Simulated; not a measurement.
Harmonic frequencies (cm⁻¹) at PBE0-D4/def2-TZVP from the program: 147, 346, 469, 495, 550, 677, 701, 796, 994, 1032, 1041, 1043, 1158, 1171, 1228, 1240, 1380, 1389, 1412, 1545, 3050, 3096, 3598, 3600.

Question: Which molecule is it?
A. `FC1(F)NCN1`
B. `COC(O)Cl`
C. `[CH3][AlH][CH2]F`
D. `C[SiH2][GeH2][F]`

Answer: A.

Wall times of runs on species here: PBE0-D4/def2-TZVP vibrational analysis (4 runs), 78 s to 2.4 min each. They ran on 2 to 4 threads of Arm Neoverse V2 (where recorded). Some shared hosts; development build.
